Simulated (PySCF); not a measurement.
C2H9BN2. Atoms are numbered in the order given.

```xyz
14

B     -0.5530     0.1101     0.5532
H     -1.1921     0.0223     1.5809
N      0.6442    -0.6292     0.4342
C      1.1739    -1.5399     1.4110
H      1.2102    -0.5406    -0.4011
H      2.1801    -1.2472     1.7628
H      1.2468    -2.5765     1.0336
H      0.5123    -1.5578     2.2885
N     -1.0489     0.9468    -0.4751
C     -0.4477     1.1891    -1.7570
H     -1.8732     1.4962    -0.2785
H      0.2898     2.0154    -1.7542
H     -1.2073     1.4323    -2.5170
H      0.0739     0.2873    -2.1184
```

The structure is a stationary point at PBE0-D3(BJ)/def2-SVP. This is a generated structure with no PubChem entry under its InChIKey; it may be hypothetical. Other conformers were not sampled.

Level of theory: PBE/def2-TZVP (PySCF).

ESP charges are fitted to the potential on shells at 1.4 to 2.0 van der Waals radii. Atomic charges (e):

```
atom  meta-Löwdin  ESP fit   IAO  Löwdin  Mulliken
----  -----------  -------  ----  ------  --------
B1           0.00    -0.13  0.08   -0.72      0.04
H2          -0.01    -0.03     ?    0.06     -0.02
N3          -0.31    -0.08     ?    0.13     -0.28
C4          -0.24    -0.39     ?   -0.33     -0.26
H5           0.22     0.24  0.25    0.18      0.18
H6           0.11     0.11  0.13    0.11      0.11
H7           0.10     0.11  0.13    0.11      0.11
H8           0.13     0.16  0.15    0.13      0.13
N9          -0.31    -0.28     ?    0.12     -0.30
C10         -0.24    -0.30     ?   -0.33     -0.28
H11          0.24     0.28  0.27    0.19      0.21
H12          0.10     0.10  0.13    0.11      0.12
H13          0.12     0.12  0.15    0.12      0.12
H14          0.11     0.11  0.13    0.12      0.11
```

Question: Fill in the missing entries. (An estimate is asked for; the answer gives what the named calculation found.)

Answer: 
- H2, IAO: -0.01
- N3, IAO: -0.40
- C4, IAO: -0.31
- N9, IAO: -0.40
- C10, IAO: -0.31

Question: Give the Mayer and Wiberg (Löwdin basis) orders of the bonds. (Estimate from the structure and the level; the computed values follow.)

Answer: 
```
bond     Mayer  Wiberg
-------  -----  ------
B1–H2     0.98    0.87
B1–N3     1.30    1.69
N3–C4     0.97    1.36
N3–H5     0.92    0.84
C4–H6     0.96    0.92
C4–H7     0.96    0.92
C4–H8     0.97    0.90
B1–N9     1.29    1.70
N9–C10    0.97    1.36
N9–H11    0.93    0.84
C10–H12   0.96    0.92
C10–H13   0.97    0.92
C10–H14   0.97    0.91
```
